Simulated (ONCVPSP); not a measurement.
polonium, ONCV: configuration errors across variants

polonium, optimised norm-conserving Vanderbilt (ONCV), made with ONCVPSP 4.0.1 (PBE, scalar-relativistic). Core [Xe] 4f14, reference 5d10 6s2 6p4. Waves: 6s: rc 1.60 bohr, ncon 5, nbas 9, qcut 3.1 1/bohr, 1 projector; 6p: rc 2.45 bohr, ncon 4, nbas 8, qcut 2.8 1/bohr, 3 projectors, debl 2.5 Ha; 5d: rc 1.60 bohr, ncon 3, nbas 8, qcut 9.9 1/bohr, local. Local part: the d channel. Core correction: Teter function fitted to the true core (icmod 2), fcfact 0.55.

All-electron excitation energies from the reference (eV): (1) 5d10 6s2 6p3 9.210; (2) 5d10 6s2 6p2 26.205; (3) 5d10 6s2 6p1 51.714; (4) 5d9 6s2 6p5 29.351.

2 further variants failed, have other tests or another functional or relativity, and are left out.

A true bound ghost makes a file unfit for plane-wave use even where its test errors are small: the radial tests pick states by their node count and pass the ghost by.

Errors AE − PS in meV (a dash: test not solved or not reliable):

| change | (1) | (2) | (3) | (4) | bound ghosts | GHOST(+) flags above zero |
| --- | --- | --- | --- | --- | --- | --- |
| base | -5.2 | -18 | -42 | -143 | s | p |
| s: qcut 3.9 | -5.1 | -18 | -42 | -142 | s | p |
| s: qcut 2.7; p: qcut 2.4; d: qcut 8.5 | -5.3 | -19 | -47 | -129 | s | p |
| p: ncon 5, nbas 9 | -4.7 | -14 | -27 | -175 | s | p |
| p: rc 1.88 | -4.7 | -14 | -25 | -195 | s, p | p |
| core correction Teter function, fcfact 5.75, rcfact 1.5 | -5.5 | -21 | -60 | -157 | s | p |
| all radii but the core radius scaled by about 1.31 (s 2.10, p 3.22, d 2.10 bohr) | -11 | -58 | -186 | +0.4 | s | p |
| s: qcut 3.4 | -5.1 | -18 | -42 | -142 | s | p |

Q: Give the same row for: d: nproj 1; local potential polynomial inside 1.15 bohr (lpopt 5, dvloc0 3 Ha).

A: -5.0, -17, -39, -131; bound ghosts: s; GHOST(+) flags above zero: p.

Timing: 9 timed runs behind this took 3.3 to 3.9 s of wall time each (median 3.6 s), on one thread (processor not recorded).
